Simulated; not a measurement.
Reactions of CH$_{5}$AlClN (`[CH3][Al]([NH2])[Cl]`).

Program: an electronic-structure code. Geometries: PBE0-D4/def2-TZVP. ΔE: electronic, gas phase. CBS: MP2 limit from def2 TZ/QZ plus the TZ coupled-cluster correction, frozen cores. For Br, Ga, Ge outer-core shells are correlated without core-valence functions, which leaves a few kJ/mol of doubt a bond. Scalar relativity is left out up to krypton. One conformer a species, not always the lowest.

**Question.** Order these by ΔE at CCSD(T)/CBS, lowest first. (An estimate is asked.)
A. `[CH3][Al]([NH2])[Cl]` + `O[B-]1(Cl)OC=CC=[O+]1` → `[CH3][Al-]1([Cl])[O]C=CC=[O+]1` + `NB(O)Cl`
B. `[CH3][Al]([NH2])[Cl]` + `O[SiH](F)[SiH2]Br` → `[CH3][Al]([NH2])[Br]` + `O[SiH](F)[SiH2]Cl`
C. `[CH3][Al]([NH2])[Cl]` + `[CH3][Al]1[CH2][CH2]1` → `[CH3][Al]([CH3])[NH2]` + `[Cl][Al]1[CH2][CH2]1`
D. `[CH3][Al]([NH2])[Cl]` + `N[SiH2]N[SiH2]O` → `[CH3][Al]([NH2])[OH]` + `N[SiH2]N[SiH2]Cl`
E. `[CH3][Al]([NH2])[Cl]` + `C=C[CH2][GaH2]` → `[CH3][Al]([Cl])[GaH2]` + `C=CCN`
F. `[CH3][Al]([NH2])[Cl]` + `[OH][GeH2][SH]` → `C[O][GeH2][SH]` + `[NH2][AlH][Cl]`

**Answer.** A (-37.1 kcal/mol), B (+0.6 kcal/mol), C (+4.8 kcal/mol), D (+7.5 kcal/mol), F (+24.3 kcal/mol), E (+38.1 kcal/mol).

Largest T1 diagnostic: 0.017, for `O[B-]1(Cl)OC=CC=[O+]1`.

Wall-clock times of runs on species here: PBE0-D4/def2-TZVP vibrational analysis (16 runs), 23 s to 3.5 min each. They ran on 2 to 8 threads of various AMD EPYC, Arm Neoverse and Intel Xeon processors (where recorded), plus one NVIDIA H100 GPU for 2 of the runs. Some shared hosts and GPUs; development build.
